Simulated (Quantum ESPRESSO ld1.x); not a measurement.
Task: The table gives one normalised radial function P(r) = r R(r) of U72+ in [Ar] 3d2 (r in bohr). Method: scalar-relativistic Kohn-Sham, LDA (Slater exchange, Perdew-Zunger correlation), spin-polarised, spherical densities, point nucleus; open shells are filled with parallel spins first; computed with ld1.x of Quantum ESPRESSO 7.5.

r          P
0.001391  0.0003
0.001978  0.0007
0.002812  0.0018
0.003999  0.0046
0.005686  0.0114
0.008085  0.0284
0.0115    0.0693
0.01622   0.1601
0.02306   0.3584
0.03278   0.7443
0.04662   1.3869
0.06629   2.2174
0.09425   2.8580
0.134     2.7223
0.1906    1.6950
0.271     0.5781
0.3853    0.0837
0.5435    0.0039
0.7728    0.0000

Which n and l does it have? It may be an empty orbital.

Result: n = 3, l = 2: the number of nodes gives n - l - 1 = 0, the rise at small r (about r^(l+1)) gives l, and the extent must fit the shell. The curve is that of 3d up; the table hardly tells the two spins or the two j apart. 3d up: eigenvalue -8824.5 eV, 0 radial nodes, <r> = 0.127 bohr, 90 % of the charge inside 0.194 bohr.

Cost: the calculation behind this took 0.69 s of wall time on one thread (processor not recorded).
